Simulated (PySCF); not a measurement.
Task: What does the PBE0-D3(BJ)/def2-SVP structure of `F[SiH2][CH2][GeH3]` look like in three dimensions?

Result: 
Z-matrix in Å and degrees, rows numbered from 1:
```
F 
Si  1  1.6303
C   2  1.8584  1  109.68
Ge  3  1.9633  2  114.57  1   179.11
H   2  1.4907  1  107.44  3  -120.70
H   2  1.4906  1  107.37  3   120.54
H   3  1.1027  2  109.32  1    58.02
H   3  1.1026  2  109.55  1   -59.37
H   4  1.5400  3  110.02  2    61.67
H   4  1.5402  3  109.91  2   -58.20
H   4  1.5388  3  109.55  2  -178.22
```

Si2 (fluorine-bound silicon) is tetrahedral (angles from 107.4° to 111.0°). The 4 heavy atoms lie in one plane (0.006 Å rms). Ge4 (germanium bonded to C and 3 H) is tetrahedral (angles from 108.9° to 110.0°).

The calculation used PBE0-D3(BJ)/def2-SVP geometry optimisation, gas phase in PySCF.

No PBE0-D3(BJ)/def2-SVP frequencies stand behind this structure, so it isn't proved a minimum. One conformer, not necessarily the lowest (F1–Si2–C3–Ge4 179°).

Hardware: one thread, Arm Neoverse V1, on a shared host. Cost: 30 s wall. This is the geometry optimisation.
